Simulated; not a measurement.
Sg2+, configuration [Rn] 5f12 6d3 7s1 7p2 (not the ground configuration).

Method: Dirac Kohn-Sham, PBEsol, spin-unpolarised, spherical densities, point nucleus; open shells fill j = l - 1/2 first; computed with a radial shooting solver on a logarithmic mesh with Libxc functionals.

Energy parts (hartree):
total: -40815.2925
kinetic: 55830.1704
electron-nucleus: -110696.5489
Hartree: 14670.1271
exchange-correlation: -619.0411

Orbitals (lengths in bohr, moments of r in powers of bohr):
[
 {"orbital": "1s1/2", "occ.": "2", "eigenvalue (hartree)": "-6097.695", "<r>": "0.01082"},
 {"orbital": "2s1/2", "occ.": "2", "eigenvalue (hartree)": "-1207.756", "<r>": "0.04452"},
 {"orbital": "2p1/2", "occ.": "2", "eigenvalue (hartree)": "-1168.377", "<r>": "0.03520"},
 {"orbital": "2p3/2", "occ.": "4", "eigenvalue (hartree)": "-874.6797", "<r>": "0.04758"},
 {"orbital": "3s1/2", "occ.": "2", "eigenvalue (hartree)": "-319.1830", "<r>": "0.1172"},
 {"orbital": "3p1/2", "occ.": "2", "eigenvalue (hartree)": "-301.5879", "<r>": "0.1092"},
 {"orbital": "3p3/2", "occ.": "4", "eigenvalue (hartree)": "-231.4449", "<r>": "0.1313"},
 {"orbital": "3d3/2", "occ.": "4", "eigenvalue (hartree)": "-205.7978", "<r>": "0.1122"},
 {"orbital": "3d5/2", "occ.": "6", "eigenvalue (hartree)": "-193.0608", "<r>": "0.1184"},
 {"orbital": "4s1/2", "occ.": "2", "eigenvalue (hartree)": "-89.06396", "<r>": "0.2522"},
 {"orbital": "4p1/2", "occ.": "2", "eigenvalue (hartree)": "-80.88694", "<r>": "0.2487"},
 {"orbital": "4p3/2", "occ.": "4", "eigenvalue (hartree)": "-61.34517", "<r>": "0.2899"},
 {"orbital": "4d3/2", "occ.": "4", "eigenvalue (hartree)": "-49.09449", "<r>": "0.2821"},
 {"orbital": "4d5/2", "occ.": "6", "eigenvalue (hartree)": "-45.77745", "<r>": "0.2934"},
 {"orbital": "4f5/2", "occ.": "6", "eigenvalue (hartree)": "-29.64861", "<r>": "0.2738"},
 {"orbital": "4f7/2", "occ.": "8", "eigenvalue (hartree)": "-28.69635", "<r>": "0.2791"},
 {"orbital": "5s1/2", "occ.": "2", "eigenvalue (hartree)": "-22.67597", "<r>": "0.5048"},
 {"orbital": "5p1/2", "occ.": "2", "eigenvalue (hartree)": "-19.19770", "<r>": "0.5170"},
 {"orbital": "5p3/2", "occ.": "4", "eigenvalue (hartree)": "-13.83665", "<r>": "0.6002"},
 {"orbital": "5d3/2", "occ.": "4", "eigenvalue (hartree)": "-8.90022", "<r>": "0.6434"},
 {"orbital": "5d5/2", "occ.": "6", "eigenvalue (hartree)": "-8.11807", "<r>": "0.6697"},
 {"orbital": "6s1/2", "occ.": "2", "eigenvalue (hartree)": "-4.52098", "<r>": "1.058"},
 {"orbital": "6p1/2", "occ.": "2", "eigenvalue (hartree)": "-3.36275", "<r>": "1.145"},
 {"orbital": "5f5/2", "occ.": "6", "eigenvalue (hartree)": "-2.45177", "<r>": "0.8222"},
 {"orbital": "6p3/2", "occ.": "4", "eigenvalue (hartree)": "-2.33358", "<r>": "1.372"},
 {"orbital": "5f7/2", "occ.": "6", "eigenvalue (hartree)": "-2.30622", "<r>": "0.8419"},
 {"orbital": "6d3/2", "occ.": "3", "eigenvalue (hartree)": "-1.04173", "<r>": "1.793"},
 {"orbital": "6d5/2", "occ.": "0", "eigenvalue (hartree)": "-0.95508", "<r>": "1.892"},
 {"orbital": "7s1/2", "occ.": "1", "eigenvalue (hartree)": "-0.95330", "<r>": "2.473"},
 {"orbital": "7p1/2", "occ.": "2", "eigenvalue (hartree)": "-0.68679", "<r>": "2.864"},
 {"orbital": "7p3/2", "occ.": "0", "eigenvalue (hartree)": "-0.54269", "<r>": "3.390"}
]

The highest occupied level is 7p1/2 at -18.688 eV. The configuration is held as typed, so some empty levels lie below it. Summed over all electrons, <r^2> = 70.60 bohr^2, which gives a Langevin (diamagnetic) susceptibility term of -55.9 x 10^-6 cm^3/mol.

Timing: the calculation behind this needed 0.62 s of wall time on one thread (processor not recorded).
